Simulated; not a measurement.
FeCl naphthalocyanine (C48H24ClFeN8), relaxed as a sextet with UKS PBE-D4/def2-SVP, starting from the force-field geometry. Force threshold 0.03 eV/Å.

Single mean-field runs in def2-SVP are fitted with def2-universal-jkfit. At PBE-D4/def2-SVP a quartet of charge 0 lies 0.54 eV below the sextet, each at its own geometry.

Start:

```xyz
82

C     3.990    7.366    3.583
C     2.705    7.700    4.106
C     1.634    6.848    3.816
C     1.820    5.694    3.052
C     0.732    4.832    2.780
C     0.925    3.688    2.014
C     2.197    3.351    1.529
C     3.285    4.206    1.801
C     3.092    5.364    2.582
C     4.154    6.206    2.814
C     2.116    2.160    0.813
N     3.158    1.498    0.154
C     3.060    0.316   -0.572
N     1.881   -0.457   -0.743
C     2.205   -1.586   -1.544
N     1.334   -2.590   -1.941
C    -0.058   -2.635   -1.651
N    -0.785   -1.698   -0.900
C    -2.112   -2.131   -0.848
N    -3.164   -1.460   -0.226
C    -3.070   -0.266    0.498
N    -1.896    0.501    0.690
C    -2.252    1.598    1.478
N    -1.332    2.630    1.889
C     0.028    2.689    1.610
N     0.750    1.722    0.867
C    -3.597    1.562    1.749
C    -4.448    2.420    2.479
C    -5.814    2.112    2.595
C    -6.644    2.973    3.321
C    -7.998    2.647    3.444
C    -8.535    1.500    2.857
C    -7.692    0.646    2.125
C    -6.337    0.941    1.999
C    -5.472    0.101    1.290
C    -4.097    0.401    1.144
C    -2.197   -3.342   -1.594
C    -3.307   -4.151   -1.873
C    -3.103   -5.325   -2.634
C    -4.175   -6.167   -2.895
C    -4.012   -7.327   -3.653
C    -2.725   -7.638   -4.150
C    -1.658   -6.800   -3.886
C    -1.840   -5.647   -3.106
C    -0.741   -4.813   -2.846
C    -0.936   -3.622   -2.071
C     3.587   -1.524   -1.828
C     4.431   -2.377   -2.538
C     5.777   -2.054   -2.665
C     6.650   -2.933   -3.386
C     7.982   -2.606   -3.516
C     8.507   -1.458   -2.920
C     7.676   -0.606   -2.189
C     6.301   -0.918   -2.082
C     5.457   -0.080   -1.349
C     4.104   -0.369   -1.212
H     4.834    8.026    3.789
H     2.576    8.589    4.662
H     0.662    7.113    4.178
H    -0.254    5.057    3.155
H     4.263    3.943    1.396
H     5.172    5.966    2.467
H    -4.024    3.296    2.931
H    -6.277    3.861    3.806
H    -8.664    3.307    4.011
H    -9.562    1.268    2.938
H    -8.092   -0.266    1.668
H    -5.872   -0.787    0.815
H    -4.266   -3.901   -1.494
H    -5.200   -5.942   -2.504
H    -4.843   -7.980   -3.866
H    -2.579   -8.543   -4.732
H    -0.671   -7.057   -4.241
H     0.237   -5.016   -3.196
H     4.006   -3.281   -2.996
H     6.247   -3.816   -3.874
H     8.653   -3.281   -4.084
H     9.600   -1.220   -3.011
H     8.078    0.302   -1.756
H     5.849    0.840   -0.896
Fe    0.067   -0.205    0.352
Cl    0.517   -1.363    2.216
```

(1) Estimate the energy that the relaxation releases and the steps that it takes.

(2) Does the start keep its bonding and symmetry?

(3) Predict the relaxed structure.

Results:

(1) 3.44 eV, in 16 steps; 99 s on 11 threads of AMD EPYC 7R13 on a shared host and a whole NVIDIA H100 80GB HBM3. The force fell under the threshold at step 7, but the optimiser went on and released 0.013 eV more. No frequencies were taken in this run, so the end may be a saddle point.

(2) By distances, no bond broke or formed. The bond that changes most is C23–N24, from 1.44 to 1.33 Å (atoms count from 1). Point group C4v at the start, C2v at the end, both within 0.05 Å; within 0.015 Å the end is Cs.

(3) 
Cartesian coordinates in Å:
```
C 3.810 7.690 2.881
C 2.517 8.013 3.377
C 1.479 7.099 3.272
C 1.678 5.824 2.665
C 0.616 4.882 2.545
C 0.874 3.663 1.941
C 2.173 3.339 1.441
C 3.229 4.229 1.541
C 3.001 5.493 2.157
C 4.043 6.459 2.287
C 2.069 1.997 0.870
N 3.086 1.366 0.295
C 2.977 0.199 -0.331
N 1.828 -0.533 -0.553
C 2.146 -1.658 -1.291
N 1.314 -2.587 -1.747
C 0.008 -2.601 -1.504
N -0.698 -1.751 -0.677
C -2.035 -2.091 -0.717
N -3.035 -1.503 -0.072
C -2.904 -0.399 0.656
N -1.765 0.362 0.832
C -2.071 1.457 1.615
N -1.263 2.450 1.971
C 0.026 2.506 1.657
N 0.776 1.538 1.021
C -3.486 1.404 1.984
C -4.285 2.252 2.732
C -5.663 1.926 2.893
C -6.541 2.754 3.654
C -7.882 2.431 3.804
C -8.409 1.259 3.196
C -7.586 0.428 2.449
C -6.202 0.727 2.272
C -5.350 -0.120 1.504
C -4.015 0.225 1.374
C -2.215 -3.230 -1.616
C -3.337 -3.943 -2.005
C -3.177 -5.021 -2.923
C -4.291 -5.793 -3.367
C -4.127 -6.837 -4.265
C -2.834 -7.160 -4.761
C -1.727 -6.433 -4.352
C -1.855 -5.351 -3.431
C -0.723 -4.594 -3.010
C -0.915 -3.554 -2.116
C 3.584 -1.669 -1.555
C 4.396 -2.548 -2.253
C 5.788 -2.260 -2.351
C 6.681 -3.125 -3.052
C 8.034 -2.836 -3.145
C 8.560 -1.663 -2.536
C 7.724 -0.799 -1.846
C 6.326 -1.061 -1.729
C 5.459 -0.176 -1.024
C 4.112 -0.489 -0.945
H 4.627 8.421 2.971
H 2.343 8.993 3.847
H 0.478 7.347 3.656
H -0.390 5.119 2.925
H 4.224 3.967 1.150
H 5.042 6.206 1.901
H -3.866 3.159 3.193
H -6.131 3.661 4.124
H -8.544 3.083 4.394
H -9.474 1.012 3.320
H -7.991 -0.480 1.977
H -5.746 -1.028 1.024
H -4.332 -3.683 -1.614
H -5.291 -5.542 -2.981
H -5.000 -7.421 -4.595
H -2.716 -7.991 -5.473
H -0.725 -6.680 -4.734
H 0.283 -4.832 -3.386
H 3.974 -3.449 -2.723
H 6.271 -4.032 -3.522
H 8.707 -3.515 -3.691
H 9.636 -1.443 -2.617
H 8.129 0.110 -1.375
H 5.852 0.739 -0.555
Fe 0.143 -0.384 0.619
Cl 0.569 -1.517 2.451
```
Bond lengths: 52 × C–C 1.38 to 1.46 Å; 16 × C–N 1.33 to 1.38 Å; 4 × Fe–N 2.06 Å; 1 × Cl–Fe 2.20 Å; 24 × C–H 1.10 Å.
